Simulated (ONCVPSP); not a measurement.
Pseudopotential generation for Bi: ONCV, PBE, scalar-relativistic.

ONCVPSP 4.0.1 input, shortened (lines: element, Z, core and valence counts, functional; n l f; lmax; l rc ep ncon nbas qcut; lloc lpopt rc5 dvloc0; l nproj debl; icmod fcfact rcfact), PBE, scalar-relativistic:

```
  Bi 83.00   12    3        4      upf
    1    0    2.00
    2    0    2.00
    2    1    6.00
    3    0    2.00
    3    1    6.00
    3    2   10.00
    4    0    2.00
    4    1    6.00
    4    2   10.00
    4    3   14.00
    5    0    2.00
    5    1    6.00
    5    2   10.00
    6    0    2.00
    6    1    1.50
    3
    0    1.75    0.00    3    7    3.40
    1    1.95    0.00    4    7    4.70
    2    1.10    0.00    4    7    8.60
    3    2.15    0.33    4    7    5.50
    2    5    1.10    0.00
    0    2    3.40
    1    1    2.10
    2    0    3.70
    3    2    0.90
    3    5.25    1.60
```

Calculated quality:

```json
{
 "Cutoffs needed": "27 Ha and 107 Ha (the cutoffs (Ha) at which the residual kinetic energy of the hardest occupied pseudo-wave falls to 1 and 0.1 mHa per electron)",
 "Ghost test": "ghosts flagged at negative energy: p at -34.1 eV, f at -1208.0 eV, s at -17.5 eV; no localised positive-energy state flagged; a true bound ghost makes a file unfit for plane-wave use",
 "Configuration tests": "1 of 4 tests not solved or not reliable",
 "rms error of d²Exc/dni dnj": "3.80 mHa without and 1.60 mHa with the model core"
}
```

Generation and tests took about 4 s on one core of a shared server CPU.
